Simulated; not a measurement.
Trial structure: [BH(NH2)]+, start shape: bent 120.

```xyz
5

B      0.7787     0.0000    -0.6727
H      1.7449     0.0000    -0.1149
N     -0.5236     0.0000     0.0792
H     -1.4235     0.0000    -0.3794
H     -0.5765     0.0000     1.0878
```
Charge +1, spin multiplicity 1.

Problem. What does the optimisation end at, by frozen-core MP2/def2-TZVP, restricted?

Solution. After 8 energy evaluations the energy has fallen by 46.3 kcal/mol and the intended bonds are there, in a shape that is linear. The end point (C2v): minimum.

Final geometry:
```xyz
5

B      0.7502     0.0001    -0.2129
H      1.8760     0.0000    -0.5322
N     -0.5176    -0.0001     0.1468
H     -1.2879     0.0000    -0.5239
H     -0.8208     0.0000     1.1222
```

Bonds are judged by distance (1.2 times the sum of covalent radii, 1.32 for bridging hydrogen, 1.5 where pieces are held stiffly; atoms across a flat four-ring of two O, N, S or halogen bridges, and doubly bridged s-block atoms, are not joined).
